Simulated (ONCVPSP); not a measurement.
Hardness and transferability of assorted potentials

Generated with ld1.x 7.5 (TM, RRKJ, ultrasoft, PAW), atompaw 4.2 or ONCVPSP 4.0.1. The cutoff is in Ry: for ld1.x and atompaw files where the sum of valence levels is converged to 10 mRy in a Bessel basis, for ONCV files where the hardest occupied wave has 1 mHa per electron of residual kinetic energy. The error is the largest all-electron minus pseudo excitation energy over each file’s own four to seven test configurations (ionisations up to +4, promotions, holes and added fractions of an electron), all of which were solved. The labels leave out finer settings (local radius, basis sizes, second energies), which also bear on the numbers. Spin-polarised tests are not counted. The rows are a selection from randomly drawn settings: files with unsolved tests, undetermined cutoffs or missed reference levels are left out.

A true bound ghost makes a file unfit for plane-wave use even where its test errors are small: the radial tests pick states by their node count and pass the ghost by.

```csv
element,potential,cutoff (Ry),largest error (meV),bound ghosts
Mg,"ONCV, PBE, non-relativistic, rc 1.80/0.60/1.65 (spd), local smoothed, core correction yes, reference 2p6 3s1, qcut 3/16/6.6, projectors 2/2/2",344,+38,s
S,"ONCV, PBE, scalar-relativistic, rc 1.50/1.20/1.40 (spd), local smoothed, core correction yes, reference 3s2 3p4, qcut 5.3/7.2/7.9, projectors 2/1/2",26,+32,none
Cr,"ONCV, LDA (Perdew-Wang 92), scalar-relativistic, rc 2.55/2.35/1.95 (spd), local d, core correction yes, reference 3d4 4s2, qcut 1.6/4.2/9.4, projectors 2/2/0",59,-147,"s, p"
Zn,"ONCV, PBEsol, scalar-relativistic, rc 0.95/1.10/1.20 (spd), local smoothed, core correction no, reference 3s2 3p6 3d10 4s0.5, qcut 13.4/14.2/13.6, projectors 2/1/2",141,-129,none
Ga,"ONCV, PBE, scalar-relativistic, rc 1.65/1.40 (sp), local smoothed, core correction yes, reference 4s1, qcut 4.2/4.7, projectors 3/2",16,-222,"s, p"
Cd,"ONCV, PBE, scalar-relativistic, rc 2.35/2.40/1.70/2.20 (spdf), local smoothed, core correction yes, reference 4d10 5s2, qcut 3.3/3/8.5/5.7, projectors 2/2/2/2",56,-419,none
Re,"ONCV, PBE, fully relativistic, rc 1.75/1.45/1.80 (spd), local smoothed, core correction yes, reference 5s2 5p6 5d5 6s2, qcut 8.3/8.5/5.2, projectors 3/2/2",53,+5.5,none
Lr,"ONCV, PBEsol, scalar-relativistic, rc 2.20/2.05/1.20/1.00 (spdf), local smoothed, core correction yes, reference 5d10 5f13.5 6s2 6p6 6d0.5 7s2 7p1, qcut 6.5/6.1/10.7/9.8, projectors 2/3/2/2",405,-26,"s, p"
```

Task: Fill in the row for F: ONCV, LDA (Perdew-Wang 92), fully relativistic, rc 0.40/1.05 (sp), local smoothed, core correction no, reference 1s2 2s2 2p2, qcut 28/14.5, projectors 3/1.

Result: cutoff 678 Ry, largest error +256 meV, bound ghosts: none.

Cost: 9 timed runs behind this needed 3 to 8.4 s of wall time each (median 5 s), on one thread (processor not recorded).
